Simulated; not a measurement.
Input (PBE0/STO-3G):

Input:
```yaml
crystal:
  periodic: [false, false, false]
  atoms:
    - {symbol: C, position_ang: [1.90141299, -0.05217636, -0.09442359]}
    - {symbol: C, position_ang: [0.70093433, -0.25253804, -0.02282839]}
    - {symbol: C, position_ang: [-0.65139252, -0.45644482, 0.05670353]}
    - {symbol: O, position_ang: [-1.55756717, 0.56053748, 0.05076025]}
    - {symbol: H, position_ang: [2.94865388, 0.11205656, -0.15633797]}
    - {symbol: H, position_ang: [-1.10509655, -1.43199182, 0.12996647]}
    - {symbol: H, position_ang: [-1.08874878, 1.40259078, -0.01641985]}
basis:
  gaussian:
    orbitals: STO-3G
hamiltonian:
  xc: {name: PBE0}
magnetization: {spin_polarized: true, initial_magnetization: 1}
```

Output:

```
Functional definition: PBE0
integrals: 0.01 GiB planned
318 factors; integrals over basis functions are off by at most 4.2e-5 eV
mean field: 0.10 GiB planned
mean field evaluation 1: about -5129.4105 eV, gradient 9.4e0 eV
mean field evaluation 2: about -5129.1426 eV, gradient 1.3e1 eV
mean field evaluation 4: about -5130.1095 eV, gradient 1.3e0 eV
mean field evaluation 8: about -5130.0632 eV, gradient 1.1e-1 eV
mean field evaluation 16: about -5130.0637 eV, gradient 4.1e-5 eV
mean field -5130.06365554 eV, -188.5263620591 hartree, gradient 4.1e-5 eV, S^2 0.774018; 0 other end points of the search recorded, 0 dependent functions left out
reference -5130.06367054 eV, -188.5263626105 hartree; 15, 14 occupied and 8, 9 virtual orbitals, 318 factors
Total energy: -5130.06367054 eV, -188.5263626105 hartree
```

It need not be the lowest isomer of its formula.
